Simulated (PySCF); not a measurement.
C$_{8}$H$_{9}$ (SMILES [CH2]c1ccc(C)cc1), doublet (typed; the unrestricted solution is spin-contaminated), at a GFN2-xTB geometry; MP2/STO-3G (PySCF).

This input is right and runs as meant.

PySCF was given this input:
```python
from pyscf import gto, scf, mp

mol = gto.M(
    atom='''
C    -2.86940762    0.04230958    0.04061680
C    -1.49251200    0.02059238    0.02077269
C    -0.76964542   -1.10670664   -0.46122192
C     0.60065833   -1.11868845   -0.47556411
C     1.34045314   -0.02581735   -0.01768787
C     2.83523812   -0.03240613   -0.04110719
C     0.64717806    1.09259535    0.45923992
C    -0.72087053    1.12517956    0.48211883
H    -3.44548796   -0.79521068   -0.30925238
H    -3.40864576    0.89741059    0.40629066
H    -1.32637261   -1.96090267   -0.81821381
H     1.12443398   -1.98904985   -0.84687777
H     3.21858061   -1.01579588   -0.30197407
H     3.23522463    0.25477780    0.93086154
H     3.20460889    0.68682114   -0.77355242
H     1.21174650    1.94351087    0.81542914
H    -1.24064055    1.99608895    0.85428617
''',
    basis='sto-3g',
    spin=1,
    verbose=5,
)

mf = scf.UHF(mol)
mf.kernel()

pt = mp.MP2(mf)
pt.kernel()
print('E(MP2) = %.10f' % pt.e_tot)
```

It converges to -304.82139 Eh.

Edit:
```diff
 mf = scf.UHF(mol)
-mf.kernel()
+mf.kernel
+print('E =', mf.e_tot)
```

Q: What does the program do after this edit?

A: mf.kernel was named but not called. The script prints E = 0, as no SCF has run by then; the correlated step runs the SCF itself and ends at -304.82139 Eh, so the printed SCF energy alone is wrong.

Edit:
```diff
-pt = mp.MP2(mf)
+pt = mp.MP2(mf, frozen=16)
 pt.kernel()
```

Q: Predict the outcome of the edited job.

A: frozen counts orbitals, but was given the number of core electrons (16), so valence orbitals are frozen along with the carbon 1s cores. The run ends without an error, but with the wrong result: -304.63666 Eh against -304.82139 Eh for the correct input (115.9 kcal/mol). Signs: MP2 correlation energy -0.1735 Eh in place of -0.3583 Eh.

Edit:
```diff
     spin=1,
+    charge=1,
 )
```

Q: Predict the outcome of the edited job.

A: The charge was typed as 1. The program stops before any SCF cycle: `RuntimeError: Electron number 56 and spin 1 are not consistent`.

Edit:
```diff
-H     3.23522463    0.25477780    0.93086154
+H     2.95523407    0.05374905    0.25048343
```

Q: What does the program do after this edit?

A: Atom 14 was placed far too close to atom 6. The run ends without an error, but with the wrong result: -301.76558 Eh against -304.82139 Eh for the correct input (3.06 Eh). Signs: nuclear repulsion 340.69 Eh in place of 332.61 Eh; MP2 correlation energy -0.3459 Eh in place of -0.3583 Eh.
